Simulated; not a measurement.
Mg3+, configuration [He] 2p5 3p2 (not the ground configuration).

Method: non-relativistic Kohn-Sham, MS2 meta-GGA, spin-polarised, spherical densities, point nucleus; open shells are filled with parallel spins first; meta-GGA in the generalised Kohn-Sham scheme; computed with a radial shooting solver on a logarithmic mesh with Libxc functionals.

Energy parts (hartree):
| part | energy |
|---|---|
| total | -187.69585 |
| kinetic | 187.45500 |
| electron-nucleus | -426.67280 |
| Hartree | 64.99662 |
| exchange-correlation | -13.47466 |

Orbitals (lengths in bohr, moments of r in powers of bohr; r(max) is where P^2 peaks):
\begin{tabular}{lrrrr}
orbital & occ. & eigenvalue (hartree) & r(max) & <r^2> \\ \hline
1s up & 1 & -50.35738 & 0.08532 & 0.02294 \\
1s down & 1 & -50.28723 & 0.08527 & 0.02289 \\
2s up & 0 & -6.00201 & 0.5216 & 0.4790 \\
2s down & 0 & -5.81483 & 0.5254 & 0.4867 \\
2p up & 3 & -4.83841 & 0.4440 & 0.4300 \\
2p down & 2 & -4.65655 & 0.4468 & 0.4380 \\
3p up & 2 & -1.27832 & 1.781 & 4.510 \\
3d up & 0 & -0.91626 & 1.756 & 5.036 \\
\end{tabular}

The highest occupied level is 3p up at -34.785 eV. The configuration is held as typed, so some empty levels lie below it. Virial ratio -V/T = 2.00128.

Cost: the run behind this took 0.1 s of wall time on one thread (processor not recorded).
